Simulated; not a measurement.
Reactions of C₂H₇BrSi, SMILES `CC[SiH2]Br`.

Program: an electronic-structure code. Geometries: PBE0-D4/def2-TZVP. ΔE: electronic, gas phase. CBS: MP2 limit from def2 TZ/QZ plus the TZ coupled-cluster correction, frozen cores. This one scheme is used for every species. Functionals use def2-TZVPP. def2 core potentials past Kr. For Br, Te outer-core shells are correlated without core-valence functions, which leaves a few kJ/mol of doubt a bond. Scalar relativity is left out up to krypton. One conformer a species, not always the lowest.

```csv
reaction,HF/CBS(def2) (kcal/mol),PBE-D4 (kcal/mol),ωB97M-V (kcal/mol),B2PLYP (kcal/mol),CCSD(T)/CBS(def2) (kcal/mol)
`CC[SiH2]Br` + HCl → `Cl[SiH2]Br` + `CC`,-26.0,-22.5,-23.0,-24.0,-22.8
`CC[SiH2]Br` + H₂Te → `CC[SiH2][TeH]` + HBr,12.0,6.6,9.1,9.1,7.8
`CC[SiH2]Br` → HBr + `CC[SiH]`,79.0,78.8,79.1,78.8,80.5
`CC[SiH2]Br` + H–F → `CC[SiH2]F` + HBr,-12.9,-7.2,-9.3,-10.5,-7.9
`CC[SiH2]Br` + `[OH][AlH2]` → `[AlH2][O][SiH2]Br` + `CC`,-36.9,-26.5,-29.5,-31.2,-29.9
`CC[SiH2]Br` + `C=N` → `C=N[SiH2]Br` + `CC`,-12.8,-9.0,-9.6,-11.0,-9.6
`CC[SiH2]Br` + H₂O → `OC[SiH2]Br` + CH₄,12.2,11.3,12.4,12.2,14.4
`CC[SiH2]Br` + `BO` → `BOC[SiH2]Br` + CH₄,12.0,11.0,11.9,11.7,12.5
`CC[SiH2]Br` + PH₃ → `CC[SiH2]P` + HBr,23.2,16.2,19.4,19.6,19.0
`CC[SiH2]Br` + `CNC` → `CCN(C)C` + `[SiH3]Br`,12.7,12.7,12.6,12.5,12.2
```

Largest T1 diagnostic: 0.014, for `BO`.

Wall times of runs on species here (2 to 16 atoms): PBE0-D4/def2-TZVPP single point (24 runs), 0.15 to 9 s each on 2 to 4 threads; PBE0-D4/def2-TZVP vibrational analysis (21 runs), 0.8 s to 3.3 min each on 2 to 4 threads, plus one NVIDIA H100 GPU for 2 of the runs. They ran on various AMD EPYC, Arm Neoverse and Intel Xeon processors (where recorded). Some hosts and some GPUs were shared with other jobs. The program was a development build.
